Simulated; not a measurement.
CH4FSSi, SMILES `C[SiH](F)[S]` radical. Total charge 0; spin multiplicity 2.

```xyz
8

C     0.062    1.006    0.124
Si   -0.149   -0.816   -0.154
F    -0.012   -1.094   -1.724
S     1.269   -1.893    0.977
H    -0.645    1.553   -0.505
H    -0.123    1.260    1.169
H     1.073    1.325   -0.139
H    -1.476   -1.342    0.252
```

Q: What are the harmonic wavenumbers in cm⁻¹ at PBE0-D4/def2-TZVP (finite differences of forces, unscaled)? (An estimate is asked.)

A: The calculation gave: 141, 163, 235, 264, 495, 608, 690, 755, 828, 870, 911, 1270, 1440, 1445, 2218, 3056, 3143, 3154.

Q: Is this a minimum?

A: Yes, all 18 modes are real.

Q: Give the ideal-gas thermochemistry at 298.15 K and 1 bar (rigid rotor, harmonic oscillator; point group C1, symmetry number 1).

A: Zero-point energy 129.7 kJ/mol; H(298) − E = 147.6 kJ/mol; entropy 327.4 J/(mol·K), of which translation 165.7, rotation 110.0, vibration 46.0, electronic 5.8; G(298) − E = 50.0 kJ/mol.

Q: And at 400, 500, 600, 800 and 1000 K?

A: 
| T (K) | H − E (kJ/mol) | S (J/mol/K) | G − E (kJ/mol) |
| --- | --- | --- | --- |
| 400 | 157.4 | 355.6 | 15.2 |
| 500 | 168.3 | 379.8 | -21.6 |
| 600 | 180.3 | 401.5 | -60.7 |
| 800 | 206.4 | 439.0 | -144.8 |
| 1000 | 234.8 | 470.7 | -235.9 |

Q: Rotational constants (cm⁻¹)?

A: 0.2078, 0.109, 0.07936.

Wall-clock times of runs on this molecule (8 atoms): PBE0-D4/def2-TZVP relaxation, 37 s; PBE0-D4/def2-TZVP vibrational analysis, 93 s. They ran on 4 threads of Arm Neoverse V1. The hosts were shared, so the times are rough. The program was a development build.
